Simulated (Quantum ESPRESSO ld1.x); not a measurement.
The nobelium ion No2+, 100 electrons, occupied as [Rn] 5f14. Calculated with ld1.x of Quantum ESPRESSO 7.5: scalar-relativistic Kohn-Sham, exchange-only LDA, spin-polarised, spherical densities, point nucleus.

X-ray form factor f0, the Fourier transform of the density (f0(0) = 100):

sin(theta)/lambda (1/angstrom)  f0 (electrons)
0.05                                    99.064
0.1                                     96.421
0.15                                    92.493
0.2                                     87.806
0.25                                    82.840
0.3                                     77.948
0.4                                     69.104
0.5                                     61.798
0.6                                     55.821
0.8                                     46.679
1                                       40.020
1.25                                    33.764
1.5                                     28.756
2                                       20.997

Run time: the run behind this took 1.5 s (wall time) on one thread (processor not recorded).
